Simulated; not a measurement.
Ge(H)(Me)2(OH) (C2H8GeO), SMILES [CH3][GeH]([CH3])[OH].

Coordinates come from a PBE0-D3(BJ)/def2-SVP optimisation. The structure was generated by enumeration, and PubChem lists no compound with its InChIKey, so it may never have been made. Other conformers were not sampled.

Two levels are set side by side: PBE/def2-SVPD and PBE0/def2-SVPD. Energy differences of separate SCF runs at the same geometry; the states with an electron removed or added have multiplicity 2 and 2. Differences are taken from unrounded values.

| quantity | PBE0 |
|---|---|
| vertical ionisation energy (eV) | 10.00 |
| vertical singlet–triplet gap (eV) | 6.50 |

Problem. What does PBE give, and how far is it from PBE0? (An estimate is asked for; the answer gives what the named calculation found.)

Solution. 
```json
[
 {"quantity": "vertical ionisation energy (eV)", "PBE": "9.62", "PBE minus PBE0": "-0.37"},
 {"quantity": "vertical singlet–triplet gap (eV)", "PBE": "6.07", "PBE minus PBE0": "-0.43"}
]
```
